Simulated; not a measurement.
Reaction (substitution at a C–B bond): `NCBF` + `CBS` → `CBSCN` + `BF`

Program: an electronic-structure code. Geometries: PBE0-D4/def2-TZVP. ΔE: electronic, gas phase. CBS: MP2 limit from def2 TZ/QZ plus the TZ coupled-cluster correction, frozen cores. This one scheme is used for every species. DFT in def2-TZVPP. B3LYP here is the variant with VWN-RPA as its local correlation; programs differ in this. Each species was taken in one conformer, which may not be the lowest.

`NCBF`:

```xyz
9

N     0.849   -0.800    0.655
C    -0.029   -0.332   -0.398
B    -0.455    1.160   -0.297
F    -0.210    1.849    0.809
H     0.868   -1.808    0.715
H     0.572   -0.438    1.557
H    -0.990   -0.882   -0.488
H     0.444   -0.473   -1.380
H    -1.049    1.724   -1.174
```

`CBS`:

```xyz
8

C     0.421   -0.288    0.976
B    -0.052    0.348   -0.365
S    -1.086   -0.591   -1.472
H     0.098    0.340    1.814
H     1.517   -0.283    1.017
H     0.073   -1.307    1.155
H     0.260    1.458   -0.680
H    -1.231    0.323   -2.446
```

`CBSCN`:

Z-matrix (Å, degrees):
```
C
B 1 1.560
H 1 1.096 2 109.7
H 1 1.091 2 114.8 3 -122.3
H 1 1.096 2 109.7 3 115.2
S 2 1.769 1 121.3 3 122.2
H 2 1.202 1 121.1 3 -57.7
C 6 1.855 2 103.0 1 -178.4
N 8 1.425 6 116.9 2 73.8
H 8 1.089 6 106.6 2 -49.6
H 8 1.091 6 104.7 2 -164.3
H 9 1.012 8 111.1 6 -62.5
H 9 1.012 8 111.7 6 58.1
```

`BF`:

```xyz
4

B    -0.038    0.022    0.024
F     0.959   -0.565   -0.605
H    -0.921    0.486   -0.639
H    -0.001    0.056    1.220
```

```csv
level,ΔE (kJ/mol),difference from CCSD(T)/CBS
PBE-D4,35.1,-2.4
r2SCAN-D4,39.0,1.5
B3LYP-D4,36.3,-1.2
r2SCAN,40.1,2.6
HF/def2-TZVPP,46.1,8.6
MP2/def2-TZVPP,33.7,-3.8
SCS-MP2/def2-TZVPP,34.1,-3.4
CCSD/def2-TZVPP,41.8,4.3
CCSD(T)/def2-TZVPP,37.7,0.2
SCS-MP2/def2-QZVPP,34.1,-3.4
CCSD(T)/CBS,37.5,0
```

Largest T1 diagnostic among the species: 0.013.

The D4 term adds −5.7 kJ/mol with B3LYP and −3.2 kJ/mol with PBE0; it sums over pairs of atoms, weighted by their polarisabilities, and B3LYP, whose exchange is more repulsive, gets the larger term. From PBE to PBE0 (25 % exact exchange), in def2-TZVPP and without D4, ΔE moves by +4.0 kJ/mol. In def2-TZVPP, CCSD(T) changes the Hartree–Fock value by −8.4 kJ/mol (the triples alone add −4.1 kJ/mol) and MP2 changes it by −12.4 kJ/mol.

CCSD(T)/CBS has its own doubt, a few kJ/mol and more with outer-core shells, so smaller differences from it don't rank the levels.

Wall-clock times of runs on species here (4 to 13 atoms): PBE-D4/def2-TZVPP single point (4 runs), 0.4 to 2.5 s each on 2 to 4 threads; B3LYP-D4/def2-TZVPP single point (4 runs), 0.45 to 4.1 s each on 2 to 4 threads; r2SCAN-D4/def2-TZVPP single point (4 runs), 0.7 to 4.7 s each on 2 to 4 threads; MP2/def2-QZVPP single point (3 runs), 12 to 21 s each on 2 to 4 threads; PBE0-D4/def2-TZVP relaxation (4 runs), 1.9 to 41 s each on 2 to 4 threads; PBE0-D4/def2-TZVP vibrational analysis (3 runs), 2.1 to 99 s each on 2 threads. They ran on Arm Neoverse V1 or Arm Neoverse V2 (where recorded). Some hosts were shared, so the times are rough. The program was a development build.
